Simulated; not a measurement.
One start relaxed at several levels (unnamed code in def2-TZVP with def2 ECPs; the program runs unrestricted): Ta(O)F2, multiplicity 2.

```xyz
4

Ta    -0.0272     0.0260     0.0090
O      1.6066    -0.5423    -0.3181
F     -0.6837    -0.4011     1.6471
F     -0.8957     0.9174    -1.3380
```
Charge 0, spin multiplicity 2.

Bonds are judged by distance (1.2 times the sum of covalent radii, 1.32 for bridging hydrogen, 1.5 where pieces are held stiffly; atoms across a flat four-ring of two O, N, S or halogen bridges, and doubly bridged s-block atoms, are not joined).

The multiplicity alone is fixed; the levels may sit in different spatial states.

```tsv
level	first stationary point	lowering from it (kcal/mol)	final structure	point group	F–Ta bonds (Å)	O–Ta bonds (Å)	lowest mode (cm⁻¹)	rough cost (core-s, shared machine)
PBE	minimum	0.0	same bonds, nearly trigonal planar (Ta slightly out of plane)	Cs	1.893	1.727	46	100
r2SCAN	minimum	0.0	same bonds, nearly trigonal planar (Ta slightly out of plane)	Cs	1.885	1.719	23	200
B3LYP (VWN5)	minimum	0.0	same bonds, trigonal planar	C2v	1.893	1.720	36	100
PBE0	very flat minimum (lowest mode 13 cm⁻¹; its symmetry is not resolved)	0.0	same bonds, trigonal planar	C2v	1.881	1.709	13	100
```

No other multiplicity that converged ends lower. Spin–orbit coupling is left out, which matters for heavy atoms.
PBE, B3LYP (VWN5): At the end point <S²> = 0.75.
r2SCAN, PBE0: At the end point <S²> = 0.76.
